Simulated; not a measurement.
Reaction (formal exchange of groups at the Si–Si bond): `C=C[SiH2][SiH2]O` + `[SnH4]` → `C=C[SiH2][SnH3]` + `O[SiH3]`

Program: an electronic-structure code. Geometries: PBE0-D4/def2-TZVP. ΔE: electronic, gas phase. CCSD(T)/CBS adds triple-zeta CCSD(T) − MP2 to the extrapolated MP2 energy (def2 sets, frozen cores). Functionals use def2-TZVPP. B3LYP here is the variant with VWN-RPA as its local correlation; programs differ in this. def2 core potentials past Kr. For Sn outer-core shells are correlated without core-valence functions, which leaves a few kJ/mol of doubt a bond. One conformer a species, not always the lowest.

`C=C[SiH2][SiH2]O`:

Cartesian coordinates in Å:
```
C 1.875 -1.510 0.923
C 0.921 -1.246 0.034
Si -0.748 -0.560 0.490
Si -1.024 1.582 -0.417
O -0.779 1.426 -2.048
H 1.723 -1.361 1.988
H 2.851 -1.887 0.627
H 1.136 -1.413 -1.020
H -0.852 -0.478 1.974
H -1.838 -1.440 -0.018
H -0.045 2.540 0.179
H -2.384 2.130 -0.129
H -0.837 2.218 -2.583
```

`[SnH4]`:

Cartesian coordinates in Å:
```
Sn 0.000 0.000 0.000
H -1.157 -0.957 -0.805
H 1.297 -0.983 0.506
H -0.718 0.737 1.358
H 0.578 1.202 -1.059
```

`C=C[SiH2][SnH3]`:

```xyz
12

C     1.240   -0.528   -1.999
C     0.881   -0.875   -0.766
Si    0.682    0.344    0.624
Sn   -1.782    0.510    1.324
H     1.464    0.502   -2.261
H     1.329   -1.256   -2.801
H     0.669   -1.925   -0.568
H     1.164    1.677    0.172
H     1.475   -0.078    1.812
H    -2.405   -1.034    1.713
H    -2.732    1.150    0.056
H    -1.985    1.513    2.693
```

`O[SiH3]`:

Z-matrix (Å, degrees):
```
Si
O 1 1.648
H 1 1.489 2 111.7
H 1 1.489 2 111.7 3 120.9
H 1 1.481 2 105.9 3 -119.6
H 2 0.957 1 117.9 3 -60.5
```

```csv
level,ΔE (kJ/mol),difference from CCSD(T)/CBS
PBE-D4,-27.5,10.7
r2SCAN-D4,-30.4,7.8
PBE0-D4,-29.0,9.2
B3LYP-D4,-31.4,6.8
ωB97X-V,-28.6,9.6
ωB97M-V,-33.0,5.2
B2PLYP,-34.5,3.7
PBE,-28.3,9.9
r2SCAN,-30.8,7.4
PBE0,-29.7,8.5
B3LYP,-32.5,5.7
HF/def2-TZVPP,-33.7,4.5
MP2/def2-TZVPP,-39.6,-1.4
SCS-MP2/def2-TZVPP,-37.5,0.7
CCSD/def2-TZVPP,-32.4,5.8
CCSD(T)/def2-TZVPP,-32.1,6.1
HF/def2-QZVPP,-34.2,4.0
MP2/def2-QZVPP,-43.3,-5.1
SCS-MP2/def2-QZVPP,-40.8,-2.6
HF/CBS(def2),-34.2,4.0
MP2/CBS(def2),-45.7,-7.5
CCSD/CBS(def2),-38.4,-0.2
CCSD(T)/CBS,-38.2,0
```

Largest T1 diagnostic among the species: 0.013.

CCSD(T)/CBS has its own doubt, a few kJ/mol and more with outer-core shells, so smaller differences from it don't rank the levels.

Wall-clock times of runs on species here (5 to 13 atoms): PBE-D4/def2-TZVPP single point (4 runs), 0.71 to 1.9 s each on 2 to 4 threads; r2SCAN-D4/def2-TZVPP single point (4 runs), 1.1 to 2.7 s each on 2 to 4 threads; B97M-V/def2-TZVPP single point (2 runs), 2.1 to 3.5 s each on 2 threads; wB97M-V/def2-TZVPP single point (4 runs), 3.3 to 7 s each on 2 to 4 threads; MP2/def2-QZVPP single point (3 runs), 4.3 to 17 s each on 2 to 4 threads; CCSD(T)/def2-TZVPP single point (4 runs), 4.3 to 65 s each on 2 to 4 threads. They ran on AMD EPYC 7R13 or Intel Xeon 6975P-C (where recorded). Some hosts were shared with other jobs. The program was a development build.
